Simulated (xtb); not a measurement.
xtb was given this input, which sets SeF4 in a triplet state, not its closed-shell singlet ground state:
```
$ xtb mol.xyz --gfn 2 --uhf 2 --opt vtight --json

# file mol.xyz
5

Se    -0.03170258     0.02288682     0.58853957
F      0.99194618     1.33615206    -0.16913136
F      1.39217527    -0.96658534    -0.13962327
F     -0.99192647    -1.31656933    -0.15540141
F     -1.29226217     0.95218985    -0.15041594
```

Task: Estimate the dipole moment that GFN2-xTB run with xtb returns for this input.

Result: 0.01 D, at the end of the optimisation. The triplet relaxes to a nearly flat square of F around Se, so the bond dipoles cancel. Ground-state SeF4 is a see-saw-shaped singlet and is polar.

Task: What total energy at the end of the optimisation does GFN2-xTB give?

Result: -22.007001 Ha
